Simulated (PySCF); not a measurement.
Structure from NMR data

The spectra below were simulated for a compound C₄H₁₃FOSi₃.

¹H NMR (400 MHz, computed): δ 5.90 (m, 1H), 5.67 (d, 2H), 5.36 (m, 1H), 5.16 (m, 2H), 4.56 (m, 1H), 0.19 (d, 6H).

¹³C{¹H} NMR (computed): δ 180.4 (C), 114.8 (CH2), -5.6 (CH3).

Computational details: GFN2-xTB geometry, shielding tensors at PBE0/pcSseg-1 (GIAO), in PySCF 2.14 (single conformer, averaged over atoms made equivalent by symmetry, fast rotation or ring inversion, relativity neglected, gas phase).

Chemical shifts δ = σref − σ; ¹H (σ = 31.72 ppm) and ¹³C (σ = 186.93 ppm) against TMS, all at this level.

Problem. Choose the structure that fits.
A. C[SiH2]CO/C([SiH3])=C\[SiH2]F
B. CCO/C(=C\[SiH2]F)[SiH2][SiH3]
C. CO[SiH2]/C(=C\F)[SiH2][SiH2]C
D. CC[SiH2]O/C([SiH3])=C/[SiH2]F
E. C=C(F)[SiH2]O[SiH2][SiH](C)C

Solution. E. 

Rings plus π bonds: 1 (no ring in the answer). 3 carbon signals for 4 carbons: some carbons are equivalent by symmetry or fast rotation. Carbon types of the structure: 1 × C, 1 × CH2, 2 × CH3, leaving 5 H on heteroatoms. δC 180.4: fully substituted alkene carbon. δC 114.8: terminal =CH2 carbon; the olefinic region. δC -5.6: methyl carbon bonded to Si; an electropositive neighbour leaves it electron-rich and shielded. δH 5.90, 5.36: hydrogen on a terminal =CH2 carbon; olefinic region. δH 0.19: hydrogen on a methyl carbon bonded to Si; an electropositive neighbour shields it, as in TMS itself.

The others: CC[SiH2]O/C([SiH3])=C/[SiH2]F would give 4 carbon signals, not 3; CCO/C(=C\[SiH2]F)[SiH2][SiH3] would give 4 carbon signals, not 3; C[SiH2]CO/C([SiH3])=C\[SiH2]F would give 4 carbon signals, not 3; CO[SiH2]/C(=C\F)[SiH2][SiH2]C would give 4 carbon signals, not 3.

Splittings by ¹⁹F in the carbon and heteronuclear signals aren't shown, as no couplings were computed. Shifts are as computed. Against solution values, carbons near 30 ppm lie about +3 ppm off and those near 130 ppm about +5 ppm. Of 1211 compounds with measured shifts, 218 miss one by over three times the rms of a fit or turn the order of signals round; such compounds aren't used in these exercises. No couplings were computed; multiplicities are counted from neighbouring protons, with m where these are inequivalent, close in shift, in a saturated or five-membered ring or joined by F or P, and br s for small geminal =CH2 splittings.

Run times: 5 timed runs behind this (PBE0/pcSseg-1 NMR shielding; inputs of 22 atoms) took 51 s to 1.7 min of wall time each (median 66 s), on one thread of Arm Neoverse V1 or Intel Xeon at 2.7 GHz. The hosts were shared, so the times are rough.
